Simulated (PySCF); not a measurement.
C3H8O3Si.
Atom-mapped SMILES: `[CH3:1][O:2][SiH:3]1[O:4][CH2:5][CH2:6][O:7]1` (hydrogens: H8, H9, H10 on C1; H11 on Si3; H12, H13 on C5; H14, H15 on C6)

Geometry (GFN2-xTB, Å), atoms numbered from 1 in this order:
```xyz
15
C3H8O3Si angstrom
C      2.873   -0.589    0.137
O      1.661   -0.128   -0.376
Si     0.312    0.200    0.425
O     -0.517    1.344   -0.387
C     -1.834    0.952   -0.631
C     -2.066   -0.432    0.021
O     -0.822   -0.978    0.341
H      3.654   -0.356   -0.587
H      2.834   -1.669    0.294
H      3.102   -0.106    1.088
H      0.531    0.599    1.809
H     -2.512    1.699   -0.209
H     -1.983    0.907   -1.714
H     -2.585   -1.114   -0.655
H     -2.652   -0.322    0.940
```

Method: TDDFT PBE0/def2-SVPD, vertical, gas phase, core orbitals frozen in the response in PySCF 2.14.0, density-fitted response routines.

Transition dipole moments from the ground state, in atomic units and in the frame of the coordinates above (overall signs are arbitrary), for the states with f of 0.002 or more among the lowest 6:

```
state  E (hartree)      μx      μy      μz
   S2       0.2770  -0.037  -0.033  -0.179
   S3       0.2891  -0.113  -0.071  -0.066
   S4       0.2956  -0.015  -0.035  -0.120
   S5       0.2966  -0.155   0.120   0.229
   S6       0.2997   0.103  -0.125   0.014
```

(1) What oscillator strength does each state have?

(2) Which bond between heavy atoms lies closest to the direction of the S5 transition dipole?

(3) What peak molar absorption coefficient would the strongest computed level give as a lone Gaussian band 0.3 eV wide at half height?

## Answers

(1) f = (2/3) ΔE |μ|² with ΔE in hartree (27.2114 eV).

| state | \|μ\|² (au) | \|μ\| (D) | f |
| --- | --- | --- | --- |
| S2 | 0.035 | 0.47 | 0.006 |
| S3 | 0.022 | 0.38 | 0.004 |
| S4 | 0.016 | 0.32 | 0.003 |
| S5 | 0.091 | 0.77 | 0.018 |
| S6 | 0.026 | 0.41 | 0.005 |

(2) O2–Si3, at 27° from it; next C6–O7 at 64°.

(3) ε(max) = 2.175×10⁸ f / FWHM, with the width in cm⁻¹. S5: 2.175×10⁸ × 0.0180 / 2420 ≈ 1600 L mol⁻¹ cm⁻¹.

The run took about 80 s of CPU time (one thread, shared machine).

One conformer stands for the species.

Without π bonds the low states may be Rydberg-like; a valence basis with one diffuse set may place them up to an eV too high.
